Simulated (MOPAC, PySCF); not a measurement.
C8H7ClSSi, SMILES `c12ccsc2c(cc(Cl)c1)[SiH3]`, neutral singlet in the gas phase. 

Cartesian coordinates (Å):
```xyz
18

Si    -2.7857     0.7275    -0.1330
C     -1.1130    -0.1177     0.0238
C     -1.0293    -1.4851     0.2816
C      0.2165    -2.1257     0.4005
Cl     0.2501    -3.8296     0.7217
C      1.4074    -1.4327     0.2681
C      1.3602    -0.0530     0.0080
C      2.4446     0.8716    -0.1680
C      2.0124     2.1391    -0.4063
S      0.2877     2.2817    -0.4307
C      0.0999     0.5819    -0.1099
H     -2.9204     1.8040     0.8947
H     -2.9239     1.3559    -1.4818
H     -3.8524    -0.2972     0.0618
H     -1.9346    -2.0850     0.3960
H      2.3614    -1.9534     0.3648
H      3.4972     0.5914    -0.1167
H      2.6219     3.0265    -0.5745
```
Charge 0, spin multiplicity 1.

All levels are single points at this geometry (PBE0-D3(BJ)/def2-SVP); Pople sets use spherical d functions. Orbital energies aren't observables, and empty levels follow the basis.

PM6 in MOPAC gives dipole (D) = 1.42.

Estimate the dipole (D) from each of these levels: PBE-D3(BJ)/def2-TZVP in PySCF; PBE0-D3(BJ)/def2-TZVP in PySCF; B3LYP/3-21G in PySCF; B3LYP/6-311+G** in PySCF; B3LYP/LANL2DZ in PySCF; M06-2X/6-31G* in PySCF; PBE/6-31G* in PySCF; SVWN5/6-31G* in PySCF; HF/3-21G in PySCF; AM1 in MOPAC; PM3 in MOPAC; PM7 in MOPAC.


```tsv
level	dipole (D)
PBE-D3(BJ)/def2-TZVP in PySCF	1.74
PBE0-D3(BJ)/def2-TZVP in PySCF	1.77
B3LYP/3-21G in PySCF	1.89
B3LYP/6-311+G** in PySCF	1.77
B3LYP/LANL2DZ in PySCF	1.80
M06-2X/6-31G* in PySCF	1.84
PBE/6-31G* in PySCF	1.81
SVWN5/6-31G* in PySCF	1.83
HF/3-21G in PySCF	2.01
AM1 in MOPAC	1.26
PM3 in MOPAC	0.48
PM7 in MOPAC	1.85
```
